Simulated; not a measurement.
Neutral thorium, configuration [Rn] 6d1 7s2 7f1 (not the ground configuration). Calculated with a radial shooting solver on a logarithmic mesh with Libxc functionals: scalar-relativistic Kohn-Sham, SCAN, spin-polarised, spherical densities, finite nucleus; open shells are filled with parallel spins first (spin-orbit coupling, left out, can overturn this in heavy ions); meta-GGA in the generalised Kohn-Sham scheme; Fermi nuclear charge, rms radius 5.7848 fm.

X-ray form factor f0, the Fourier transform of the density (f0(0) = 90):

| sin(theta)/lambda (1/angstrom) | f0 (electrons) |
|---|---|
| 0.05 | 87.443 |
| 0.1 | 83.698 |
| 0.15 | 79.267 |
| 0.2 | 74.927 |
| 0.25 | 70.831 |
| 0.3 | 66.993 |
| 0.4 | 60.142 |
| 0.5 | 54.276 |
| 0.6 | 49.161 |
| 0.8 | 40.748 |
| 1 | 34.353 |
| 1.25 | 28.210 |
| 1.5 | 23.381 |
| 2 | 17.046 |

Timing: the calculation behind this took 0.44 s (wall time) on one thread (processor not recorded).
